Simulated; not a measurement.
Species: At3+. Configuration: [Hg] 6p2. Method: scalar-relativistic Kohn-Sham, PBEsol, spin-polarised, spherical densities, finite nucleus; open shells are filled with parallel spins first (spin-orbit coupling, left out, can overturn this in heavy ions); Fermi nuclear charge, rms radius 5.5391 fm; computed with a radial shooting solver on a logarithmic mesh with Libxc functionals.

Unscreened Slater integrals over Kohn-Sham orbitals (cm^-1). They are taken over the spin-up orbitals.

\begin{tabular}{lr}
integral & value \\ \hline
F0(6p,6p) & 87925 \\
F2(6p,6p) & 48607 \\
F0(6p,6s) & 95460 \\
G1(6p,6s) & 60502 \\
F0(6p,5d) & 106670 \\
F2(6p,5d) & 35821 \\
G1(6p,5d) & 12764 \\
G3(6p,5d) & 11436 \\
F0(6p,5p) & 109620 \\
F2(6p,5p) & 28839 \\
G0(6p,5p) & 5054.2 \\
G2(6p,5p) & 6912.1 \\
F0(6s,6s) & 106560 \\
F0(6s,5d) & 125180 \\
G2(6s,5d) & 24822 \\
F0(6s,5p) & 129870 \\
G1(6s,5p) & 10764 \\
F0(5d,5d) & 177020 \\
F2(5d,5d) & 93323 \\
F4(5d,5d) & 62833 \\
F0(5d,5p) & 194770 \\
F2(5d,5p) & 99996 \\
G1(5d,5p) & 123070 \\
G3(5d,5p) & 77020 \\
F0(5p,5p) & 220420 \\
F2(5p,5p) & 119010 \\
\end{tabular}

Derived for the open shells (J is the average intra-shell exchange parameter used in DFT+U). 6p: J = F2/5 = 9721 cm^-1.

Time and hardware: the run behind this needed 0.27 s (wall time) on one thread (processor not recorded).
